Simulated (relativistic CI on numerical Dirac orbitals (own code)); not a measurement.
## The 6-electron sequence from Dy60+ to At79+

Calculated at this level of theory: Dirac-Coulomb-Breit CI, orbitals from a KLI potential per configuration, model QED, unscaled Slater integrals (own radial code, finite nucleus).

CI space (outside the closed core 1s2): 2s2.2p2, 2s.2p3, 2p4, 2p3.3s, 2p3.3p, 2s2.2p.3s, 2p3.3d. Levels of other configurations are missing.

Energies above each ion's lowest level, in eV. Levels are followed by their leading LS label, which can pass from one level to another where the coupling changes.

| Ion | 2s2.2p2 3P_0 | 2s2.2p2 3P_1 | 2s2.2p2 1D_2 | 2s.2p3 3P°_2 | 2s2.2p2 3P_2 |
| --- | --- | --- | --- | --- | --- |
| Dy60+ | 0 | 833.02 | 850.92 | 1084.4 | 1702.3 |
| Ho61+ | 0 | 892.53 | 910.54 | 1150 | 1822.1 |
| Er62+ | 0 | 955.39 | 973.49 | 1218.9 | 1948.6 |
| Tm63+ | 0 | 1021.8 | 1039.9 | 1291.5 | 2082.1 |
| Yb64+ | 0 | 1091.8 | 1110.1 | 1367.8 | 2223 |
| Lu65+ | 0 | 1165.7 | 1184 | 1448.1 | 2371.5 |
| Hf66+ | 0 | 1243.5 | 1261.9 | 1532.5 | 2528.1 |
| Ta67+ | 0 | 1325.6 | 1344 | 1621.2 | 2693.1 |
| W68+ | 0 | 1412 | 1430.4 | 1714.4 | 2866.8 |
| Re69+ | 0 | 1503 | 1521.5 | 1812.3 | 3049.7 |
| Os70+ | 0 | 1598.8 | 1617.2 | 1915 | 3242.2 |
| Ir71+ | 0 | 1699.5 | 1718 | 2022.9 | 3444.7 |
| Pt72+ | 0 | 1805.5 | 1823.9 | 2136.1 | 3657.7 |
| Au73+ | 0 | 1916.9 | 1935.3 | 2254.9 | 3881.6 |
| Hg74+ | 0 | 2034 | 2052.3 | 2379.5 | 4116.9 |
| Tl75+ | 0 | 2157 | 2175.3 | 2510.1 | 4364.1 |
| Pb76+ | 0 | 2286.3 | 2304.5 | 2647.1 | 4623.9 |
| Bi77+ | 0 | 2422 | 2440.2 | 2790.8 | 4896.7 |
| At79+ | 0 | 2714.3 | 2732.2 | 3099.2 | 5483.8 |

The lowest level keeps the configuration 2s2.2p2 and J = 0 throughout.

Between Z = 81 and 85 the energy of 2s2.2p2 3P_1 follows a local power law Z^4.8. For orientation: electrostatic splittings inside a shell grow about linearly with the screened charge, excitations that change n as its square, and fine structure as its fourth power; written in Z itself the exponents are larger, since the screened charge grows faster in proportion.

Timing: 19 timed runs behind this needed 0.34 to 0.4 s of wall time each (median 0.36 s), on one thread (processor not recorded).
